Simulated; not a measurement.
Q: Charge is removed step by step from the 4s down level of Gd, starting from [Ar] 3d10 4s(up 1, down 1) 4p6 4d10 4f7 5s2 5p6 5d1 6s2. Code: a radial shooting solver on a logarithmic mesh with Libxc functionals. Model: scalar-relativistic Kohn-Sham, LDA (Slater exchange, Perdew-Wang correlation), spin-polarised, spherical densities, finite nucleus; open shells are filled with parallel spins first (spin-orbit coupling, left out, can overturn this in heavy ions); Fermi nuclear charge, rms radius 5.1569 fm. At the starting occupation the eigenvalue is -364.20 eV. Estimate the energy to remove one whole electron from this level, the eigenvalue at the end, and how far E(n) bends from a straight line.

A: Delta-SCF 373.11 eV; final eigenvalue -383.25 eV; the deviation from the straight line is -2.387 eV at 0.5 electron removed, the largest on the grid computed. Slater's transition state (half an electron removed) gives 373.26 eV. Integrating minus the eigenvalue over the occupation (Janak's theorem) gives 373.42 eV. In this scalar-relativistic scheme the density is built from large components alone, so the theorem holds only approximately. The mean slope of the eigenvalue, de/dn, is 19.0 eV per electron.

Time and hardware: 9 timed runs behind this needed 0.18 to 0.21 s of wall time each (median 0.2 s), on one thread (processor not recorded).
